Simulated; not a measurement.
Computed with an electronic-structure code on PBE0-D4/def2-TZVP structures; ΔE is electronic, products minus reactants. CCSD(T)/CBS is the MP2 limit (def2-TZVPP, def2-QZVPP) plus CCSD(T) − MP2 in def2-TZVPP, frozen cores. DFT in def2-TZVPP. B3LYP here is the variant with VWN-RPA as its local correlation; programs differ in this. For Se outer-core shells are correlated without core-valence functions, which leaves a few kJ/mol of doubt a bond. Scalar relativity is left out up to krypton. One conformer a species, not always the lowest.

Reaction (redistribution): `NC(F)[SiH3]` + `O/C=C(/Cl)[SeH]` → `NC(F)[SiH2]O` + `C=C(Cl)[SeH]`

```csv
level,ΔE (kJ/mol)
PBE0-D4,-148.8
B2PLYP,-162.2
r2SCAN,-156.5
B3LYP,-156.9
SCS-MP2/def2-TZVPP,-166.7
HF/def2-QZVPP,-170.7
HF/CBS(def2),-170.8
CCSD/CBS(def2),-167.8
```

**Question.** What does CCSD(T)/CBS give? (Best estimate.)

**Answer.** Computed: -165.4 kJ/mol. The listed levels differ from it by 16.6, 3.2, 8.9, 8.5, -1.3, -5.3, -5.4, -2.4 kJ/mol.

Largest T1 diagnostic among the species: 0.012.

From PBE to PBE0 (25 % exact exchange), in def2-TZVPP and without D4, ΔE moves by −6.2 kJ/mol.

CCSD(T)/CBS has its own doubt, a few kJ/mol and more with outer-core shells, so smaller differences from it don't rank the levels.

Wall times of runs on species here (7 to 11 atoms): PBE0-D4/def2-TZVPP single point (4 runs), 2.7 to 6 s each; PBE0-D4/def2-TZVP vibrational analysis (3 runs), 2.3 to 2.5 min each. They ran on 2 to 4 threads of Arm Neoverse V1. The hosts were shared, so the times are rough. The program was a development build.
